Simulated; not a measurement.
Isoelectronic series with 7 electrons, all held in the configuration [He] 2s2 2p3, which need not be the ground one along the series. Calculated with a radial shooting solver on a logarithmic mesh with Libxc functionals: scalar-relativistic Kohn-Sham, PBE, spin-polarised, spherical densities, point nucleus; open shells are filled with parallel spins first (spin-orbit coupling, left out, can overturn this in heavy ions). Total energies (hartree) and mean radii <r> (bohr):

ion,E (hartree),2p up,2s down
Te45+,-4321.29107,0.09959,0.1155
Cs48+,-4869.6314,0.09353,0.1082
Ce51+,-5455.0822,0.08812,0.1016
Pm54+,-6078.7610,0.08325,0.09572
Gd57+,-6741.9089,0.07884,0.09034
Ho60+,-7445.9063,0.07484,0.08542
Yb63+,-8192.2919,0.07118,0.08090
Ta66+,-8982.7857,0.06783,0.07673
Os69+,-9819.3167,0.06474,0.07285
Au72+,-10704.0568,0.06188,0.06924
Pb75+,-11639.4624,0.05922,0.06586
At78+,-12628.3270,0.05676,0.06269

Time and hardware: 12 timed runs behind this took 0.07 s of wall time each, on one thread (processor not recorded).
